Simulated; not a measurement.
Species: Ac2+. Configuration: [Rn] 7s1 (the NIST ground configuration).

Method: Dirac Kohn-Sham, PBE, spin-unpolarised, spherical densities, finite nucleus; Fermi nuclear charge, rms radius 5.6697 fm; computed with a radial shooting solver on a logarithmic mesh with Libxc functionals.

Energy parts (hartree):
| part | energy |
|---|---|
| total | -25772.8373 |
| kinetic | 31001.3616 |
| electron-nucleus | -65965.4516 |
| Hartree | 9641.2134 |
| exchange-correlation | -449.9607 |

Orbitals (lengths in bohr, moments of r in powers of bohr; r(max) is where P^2 peaks; r(90%) holds 90 % of the orbital's charge):
orbital,occ.,eigenvalue (hartree),r(90%),r(max),<r>,<r^4>,small-component weight
1s1/2,2,-3923.766,0.0265,0.008617,0.01434,2.337e-07,1.18e-01
2s1/2,2,-724.0780,0.0938,0.05105,0.05946,0.00003224,2.76e-02
2p1/2,2,-698.0287,0.0815,0.03672,0.04833,0.00001859,2.77e-02
2p3/2,4,-578.6132,0.0945,0.04527,0.05815,0.00003335,2.38e-02
3s1/2,2,-180.9178,0.228,0.1439,0.1547,0.001150,9.42e-03
3p1/2,2,-168.9602,0.220,0.1334,0.1455,0.0009800,9.38e-03
3p3/2,4,-141.6942,0.244,0.1504,0.1632,0.001502,8.22e-03
3d3/2,4,-122.3147,0.219,0.1160,0.1410,0.0009602,8.11e-03
3d5/2,6,-116.6885,0.226,0.1206,0.1463,0.001087,7.81e-03
4s1/2,2,-45.33009,0.484,0.3210,0.3376,0.02383,3.37e-03
4p1/2,2,-39.97492,0.488,0.3172,0.3365,0.02448,3.27e-03
4p3/2,4,-32.99083,0.538,0.3507,0.3724,0.03630,2.82e-03
4d3/2,4,-24.33767,0.550,0.3393,0.3710,0.03908,2.61e-03
4d5/2,6,-23.04259,0.566,0.3491,0.3819,0.04368,2.50e-03
4f5/2,6,-11.70460,0.587,0.3000,0.3761,0.05057,2.16e-03
4f7/2,8,-11.37842,0.595,0.3043,0.3817,0.05345,2.11e-03
5s1/2,2,-10.11974,1.01,0.6753,0.7151,0.4605,1.03e-03
5p1/2,2,-8.10108,1.07,0.6978,0.7480,0.5670,9.45e-04
5p3/2,4,-6.53483,1.18,0.7699,0.8279,0.8517,7.96e-04
5d3/2,4,-3.58256,1.38,0.8438,0.9446,1.575,6.11e-04
5d5/2,6,-3.35565,1.42,0.8683,0.9741,1.785,5.79e-04
6s1/2,2,-1.99332,2.27,1.465,1.597,11.57,2.44e-04
6p1/2,2,-1.42897,2.57,1.609,1.790,18.93,1.93e-04
6p3/2,4,-1.17513,2.88,1.798,2.007,30.02,1.55e-04
7s1/2,1,-0.53769,5.25,3.409,3.710,329.9,4.98e-05

The highest occupied level is 7s1/2 at -14.631 eV. The density falls to 0.001 e/bohr^3 at r = 4.54 bohr.

Run on one thread of a shared host, so times are rough (Arm Neoverse N1): 0.24 s of CPU time, 0.24 s wall, 15 iterations on 2338 mesh points.
